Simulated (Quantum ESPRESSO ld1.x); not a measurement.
All-electron atom: the radon ion Rn+ in [Xe] 4f14 5d8 6s2 6p5 6d2 (not the ground configuration). All-electron calculation, Dirac Kohn-Sham, HCTH/120, spin-unpolarised, spherical densities, point nucleus; open shells are shared between the two j in proportion to 2j + 1. Program: ld1.x of Quantum ESPRESSO 7.5.

X-ray form factor f0, the Fourier transform of the density (f0(0) = 85):

sin(theta)/lambda (1/angstrom)  f0 (electrons)
0.05                                    83.574
0.1                                     80.089
0.15                                    75.848
0.2                                     71.596
0.25                                    67.611
0.3                                     63.962
0.4                                     57.520
0.5                                     51.879
0.6                                     46.865
0.8                                     38.638
1                                       32.383
1.25                                    26.329
1.5                                     21.730
2                                       16.180

Time and hardware: the run behind this took 1.2 s on one thread (processor not recorded).
